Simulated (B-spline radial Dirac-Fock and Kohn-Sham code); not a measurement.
**Subshell cross sections of At⁴⁺, photon energy 11600 eV**

System: the At⁴⁺ ion, [Xe] 4f14 5d10 6s2 6p1.

The computed values come from an atomic code on a B-spline grid: the independent-particle Dirac-Slater model, thresholds from Dirac-Fock. The asymmetry parameter β is from the dipole term alone. Kinetic energies are from the vacuum level. Open shells are spread statistically over j, without multiplet splitting.

```tsv
subshell	electrons	binding (eV)	kinetic (eV)	σ (kb)	β
3s	2	4372.3	7227.7	3.65	1.90
3p1/2	2	4053.6	7546.4	4.82	1.58
3p3/2	4	3468.5	8131.5	?	?
3d3/2	4	2955.9	8644.1	4.35	1.27
3d5/2	6	2834.8	8765.2	5.54	1.13
4s	2	1098.0	10502.0	1.03	1.90
4p1/2	2	957.8	10642.2	1.20	1.61
4p3/2	4	810.6	10789.4	1.95	1.74
4d3/2	4	583.6	11016.4	0.947	1.27
4d5/2	6	556.2	11043.8	1.20	1.10
4f5/2	6	258.1	11341.9	0.105	0.72
4f7/2	8	251.8	11348.2	0.126	0.69
5s	2	250.7	11349.3	0.241	1.91
5p1/2	2	198.6	11401.4	0.252	1.61
5p3/2	4	168.9	11431.1	0.399	1.75
5d3/2	4	91.81	11508.2	0.146	1.26
5d5/2	6	87.86	11512.1	0.182	1.09
6s	2	61.36	11538.6	0.0452	1.91
6p1/2	0.33	49.82	11550.2	0.00679	1.61
6p3/2	0.67	45.28	11554.7	0.0106	1.75
```

Problem. What are σ and β for 3p3/2?

Solution. σ = 8.14 kb, the largest of all subshells and 24 % of the total, and β = 1.71.

Run: 7.8 s of CPU time on 1 thread of Neoverse-V1 (shared host), peak memory 0.46 GiB.
